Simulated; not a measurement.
Values are calculated unless marked as measured or tabulated.
All-electron atom: Cf in [Rn] 5f10 7s2. Level of theory: scalar-relativistic Kohn-Sham, RPBE, spin-polarised, spherical densities, finite nucleus; open shells are filled with parallel spins first (spin-orbit coupling, left out, can overturn this in heavy ions); Fermi nuclear charge, rms radius 5.84 fm (estimated from 0.836 A^(1/3) + 0.57 fm) (a radial shooting solver on a logarithmic mesh with Libxc functionals).

X-ray form factor f0, the Fourier transform of the density (f0(0) = 98):

| sin(theta)/lambda (1/angstrom) | f0 (electrons) |
|---|---|
| 0.05 | 96.428 |
| 0.1 | 92.699 |
| 0.15 | 88.170 |
| 0.2 | 83.397 |
| 0.25 | 78.612 |
| 0.3 | 74.001 |
| 0.4 | 65.785 |
| 0.5 | 59.042 |
| 0.6 | 53.485 |
| 0.8 | 44.785 |
| 1 | 38.266 |
| 1.25 | 32.023 |
| 1.5 | 26.998 |
| 2 | 19.533 |

Cost: the run behind this took 0.38 s (wall time) on one thread (processor not recorded).
